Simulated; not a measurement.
A structure relaxed at r2SCAN-D4/def2-SVP, charge 0, triplet:

```xyz
16

Pr   -0.733    1.006    0.379
O     0.180    0.239    2.106
C     0.941   -0.394    3.078
H     0.309   -0.806    3.892
H     1.668    0.297    3.552
H     1.524   -1.242    2.663
O    -1.998   -0.378   -0.563
C    -2.595   -1.391   -1.297
H    -3.683   -1.216   -1.430
H    -2.487   -2.379   -0.804
H    -2.157   -1.485   -2.312
O     0.766    1.549   -0.980
C     1.829    1.549   -1.871
H     2.731    2.028   -1.439
H     1.585    2.100   -2.802
H     2.121    0.522   -2.173
```

(1) Give its formula, name or SMILES.

(2) Summarise the bond lengths by kind (pairs closer than 1.2 times the sum of covalent radii, bridged metal pairs left out).

Answers

(1) Pr(OMe)3 (C₃H₉O₃Pr).

(2) 3 × O–Pr 2.09 to 2.10 Å; 3 × C–O 1.39 Å; 9 × C–H 1.11 Å. The metal has 3 neighbours: O 2.10 Å, O 2.10 Å, O 2.09 Å.

In the def2 sets Pr takes a core potential; there is no spin–orbit coupling. With an open 4f shell the SCF may have ended on a state above the lowest.

Cost: the r2SCAN-D4/def2-SVP relaxation behind this (16 atoms in its input) took 12 min on 4 threads of Intel Xeon at 2.7 GHz. The command was `dft run in.yaml --threads 4 --pin off --events-out ev --progress --plain --max-ram 6963MiB`. The host was shared with other jobs. The program was a development build.
